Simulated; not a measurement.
Np IV, 90 electrons, occupied as [Rn] 5f4.

Method: scalar-relativistic Kohn-Sham, r2SCAN, spin-polarised, spherical densities, finite nucleus; open shells are filled with parallel spins first (spin-orbit coupling, left out, can overturn this in heavy ions); meta-GGA in the generalised Kohn-Sham scheme; Fermi nuclear charge, rms radius 5.7436 fm; computed with a radial shooting solver on a logarithmic mesh with Libxc functionals.

Energy parts (eV):
total: -782339.33
kinetic: 923053.28
electron-nucleus: -1980892.48
Hartree: 288584.93
exchange-correlation: -13085.06

Orbitals (lengths in bohr, moments of r in powers of bohr):
1s down: occ. 1; eigenvalue (eV) -119181.1; <r> 0.01344
1s up: occ. 1; eigenvalue (eV) -119181.1; <r> 0.01344
2s down: occ. 1; eigenvalue (eV) -22433.86; <r> 0.05639
2s up: occ. 1; eigenvalue (eV) -22433.85; <r> 0.05639
2p down: occ. 3; eigenvalue (eV) -18580.64; <r> 0.05269
2p up: occ. 3; eigenvalue (eV) -18580.63; <r> 0.05269
3s up: occ. 1; eigenvalue (eV) -5717.877; <r> 0.1454
3s down: occ. 1; eigenvalue (eV) -5717.319; <r> 0.1454
3p up: occ. 3; eigenvalue (eV) -4647.188; <r> 0.1499
3p down: occ. 3; eigenvalue (eV) -4646.607; <r> 0.1499
3d up: occ. 5; eigenvalue (eV) -3728.760; <r> 0.1365
3d down: occ. 5; eigenvalue (eV) -3728.324; <r> 0.1365
4s up: occ. 1; eigenvalue (eV) -1493.165; <r> 0.3146
4s down: occ. 1; eigenvalue (eV) -1492.894; <r> 0.3146
4p up: occ. 3; eigenvalue (eV) -1142.246; <r> 0.3390
4p down: occ. 3; eigenvalue (eV) -1142.066; <r> 0.3390
4d up: occ. 5; eigenvalue (eV) -791.7910; <r> 0.3518
4d down: occ. 5; eigenvalue (eV) -791.5732; <r> 0.3518
4f up: occ. 7; eigenvalue (eV) -423.0057; <r> 0.3475
4f down: occ. 7; eigenvalue (eV) -422.5396; <r> 0.3474
5s up: occ. 1; eigenvalue (eV) -353.6000; <r> 0.6557
5s down: occ. 1; eigenvalue (eV) -351.9554; <r> 0.6540
5p up: occ. 3; eigenvalue (eV) -245.1943; <r> 0.7376
5p down: occ. 3; eigenvalue (eV) -242.8407; <r> 0.7351
5d up: occ. 5; eigenvalue (eV) -130.7329; <r> 0.8636
5d down: occ. 5; eigenvalue (eV) -127.7020; <r> 0.8607
6s up: occ. 1; eigenvalue (eV) -75.0209; <r> 1.433
6s down: occ. 1; eigenvalue (eV) -72.2912; <r> 1.450
6p up: occ. 3; eigenvalue (eV) -48.0917; <r> 1.732
6p down: occ. 3; eigenvalue (eV) -46.1288; <r> 1.758
5f up: occ. 4; eigenvalue (eV) -27.9017; <r> 1.332
5f down: occ. 0; eigenvalue (eV) -24.7275; <r> 1.358
6d up: occ. 0; eigenvalue (eV) -22.4623; <r> 2.452
7s up: occ. 0; eigenvalue (eV) -21.4504; <r> 3.224
6d down: occ. 0; eigenvalue (eV) -20.8943; <r> 2.474
7s down: occ. 0; eigenvalue (eV) -19.9085; <r> 3.281

The highest occupied level is 5f up at -27.902 eV. The density falls to 0.001 e/bohr^3 at r = 3.54 bohr. The electron density at the nucleus is 7.463e+06 e/bohr^3 (large components only). Spin moment in Bohr magnetons: 4. Summed over all electrons, <r^2> = 51.54 bohr^2, which gives a Langevin (diamagnetic) susceptibility term of -40.8 x 10^-6 cm^3/mol. For comparison, the ionisation energy in NIST's Atomic Spectra Database is 33.8 eV (semi-empirical). In exact Kohn-Sham theory the highest level is minus the ionisation energy, but local and semilocal functionals leave it too shallow, through self-interaction and a potential that decays too fast; potentials with the right tail come closer. The spin density at the nucleus is -4.69 e/bohr^3 (1s 0.09, 2s -0.60, 3s -14.62, 4s 18.69, 5s -65.94, 6s 57.69).

Cost: the run behind this took 0.42 s on one thread (processor not recorded).
